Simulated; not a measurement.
A geometry optimisation was started from the structure below. [HfCl4]+ (intended: bonds Hf1–Cl2, Hf1–Cl3, Hf1–Cl4, Hf1–Cl5), all coordinates scaled by 0.88.

```xyz
5

Hf     0.0001     0.0006     0.0002
Cl     1.5770    -0.5023    -1.0754
Cl     0.5671     0.4193     1.8431
Cl    -0.8636     1.5844    -0.7991
Cl    -1.2806    -1.5020     0.0313
```
Charge +1, spin multiplicity 2.

Problem. Does this structure survive relaxation with PBE0/def2-TZVP with def2 ECPs, unrestricted, and what comes out?

Solution. After 6 energy evaluations the energy has fallen by 713.7 kJ/mol and the intended bonds are there. The end point (D2d): saddle of order 2, 81i, 81i cm⁻¹. The lowest imaginary mode moves mainly Cl5, Cl4, Cl3, Cl2, Hf1.
Displaced along the imaginary mode, the structure relaxes by a further 26.91 kJ/mol and now the bonds are those of the previous point (now against before: Cl–Hf 2.27/2.40 against 2.33 Å; sorted bond angles differing by up to 38°, perhaps another electronic state). The end point (C2v): minimum.

Final geometry:
Bond lengths (Å): Hf1–Cl2 2.404, Hf1–Cl3 2.271, Hf1–Cl4 2.405, Hf1–Cl5 2.271; angles (°): Cl2–Hf1–Cl3 116.1, Cl2–Hf1–Cl4 69.7, Cl2–Hf1–Cl5 116.1, Cl3–Hf1–Cl4 116.3, Cl3–Hf1–Cl5 115.0, Cl4–Hf1–Cl5 116.2.

At the end point <S²> = 0.76. Spin–orbit coupling is left out, which matters for heavy atoms. The multiplicity was held at 2; other spin states were not compared, and one may lie lower. Bonds are judged by distance (1.2 times the sum of covalent radii, 1.32 for bridging hydrogen, 1.5 where pieces are held stiffly; atoms across a flat four-ring of two O, N, S or halogen bridges, and doubly bridged s-block atoms, are not joined).
